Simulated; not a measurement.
Two members of one family (Series BeMeX), computed with an electronic-structure code in the gas phase. The two geometries come from different levels. Binding counts from free atoms in the multiplicity of their measured ground term, without zero-point energy. A dash marks a value that wasn't run or was left out as unsound. The structures are stationary points that may keep the symmetry of their start. Remarks come from the PBE and PBE0 runs and from stability tests at other levels; not every state was tested. HOMO above LUMO (over both spins in singlets and doublets, within one spin in higher multiplets; at PBE or PBE0), or a gap under 0.15 eV within one spin, warns that the state may not be the lowest or that an electron is smeared out.

First: BeMe(NH2) (singlet, charge 0, r2SCAN-D4/def2-TZVP geometry).

```xyz
8

Be    0.050   -0.280   -0.043
C    -0.236    1.357    0.252
H     0.146    1.687    1.222
H    -1.304    1.597    0.232
H     0.234    1.993   -0.506
N     0.303   -1.741   -0.316
H    -0.283   -2.502   -0.015
H     1.090   -2.110   -0.827
```

```tsv
level	HOMO (eV)	LUMO (eV)	gap (eV)	vertical IE (eV)	vertical triplet (eV)	binding per atom (eV)
LDA (SPW92)/def2-TZVP	-5.93	-0.62	5.31	–	–	4.06
PBE-D4/def2-TZVP	-5.75	-0.59	5.16	9.58	5.56	3.67
r2SCAN-D4/def2-TZVP	-6.01	0.06	6.07	9.58	5.52	3.61
B97M-V/def2-TZVP	-6.03	-0.50	5.53	–	–	3.60
PBE0-D4/def2-TZVPD	-7.22	-0.12	7.10	–	–	3.62
```

Remarks: gap within one spin near zero at PBE or PBE0 (+1 doublet), gap within one spin near zero at PBE or PBE0 (triplet).

Second: BeMe(CF3) (singlet, charge 0, PBE0-D4/def2-SVP geometry).

| atom | x (Å) | y (Å) | z (Å) |
| --- | --- | --- | --- |
| Be1 | 0.049 | 0.049 | 0.012 |
| C2 | 1.335 | 1.101 | 0.076 |
| H3 | 1.583 | 1.394 | 1.111 |
| H4 | 1.137 | 2.034 | -0.481 |
| H5 | 2.250 | 0.659 | -0.358 |
| C6 | -1.290 | -1.060 | -0.069 |
| F7 | -1.034 | -2.232 | 0.553 |
| F8 | -1.616 | -1.374 | -1.342 |
| F9 | -2.414 | -0.571 | 0.498 |

**Question.** What does the change do? Estimate second minus first.

**Answer.** 
| level | Δ HOMO (eV) | Δ LUMO (eV) | Δ gap (eV) | Δ vertical IE (eV) | Δ vertical triplet (eV) | Δ binding per atom (eV) |
| --- | --- | --- | --- | --- | --- | --- |
| LDA (SPW92)/def2-TZVP | -1.57 | -1.18 | 0.39 | – | – | 0.50 |
| PBE-D4/def2-TZVP | -1.55 | -0.91 | 0.64 | 1.05 | -0.11 | 0.33 |
| r2SCAN-D4/def2-TZVP | -1.62 | -1.17 | 0.45 | 1.22 | 0.10 | 0.28 |
| B97M-V/def2-TZVP | -1.66 | -0.75 | 0.91 | – | – | 0.24 |
| PBE0-D4/def2-TZVPD | -1.71 | -0.63 | 1.08 | – | – | 0.26 |

Time and hardware: 24 timed runs behind this (inputs of 8 to 9 atoms) needed 0.2 to 29 s of wall time each (median 1.5 s), on 4 threads of AMD EPYC 9R45 or Arm Neoverse V2. Of these: PBE0-D4/def2-TZVP single point (2 runs, 8 to 9 atoms), 0.4 to 1.4 s each; PBE-D4/def2-TZVP single point (6 runs, 8 to 9 atoms), 0.3 to 7.5 s each; r2SCAN-D4/def2-TZVP single point (6 runs, 8 to 9 atoms), 0.55 to 29 s each; r2SCAN-D4/def2-TZVP relaxation (8 atoms), 2.1 s; B97M-V/def2-TZVP single point (2 runs, 8 to 9 atoms), 0.85 to 4.1 s each; PBE0-D4/def2-SVP relaxation (9 atoms), 4.2 s. Launch command: `dft run in.yaml --threads 4 --pin off --events-out ev --progress --plain --max-ram 3916MiB`. Each time covers all that its run computed. The hosts were shared, so the times are rough. The program was a development build.
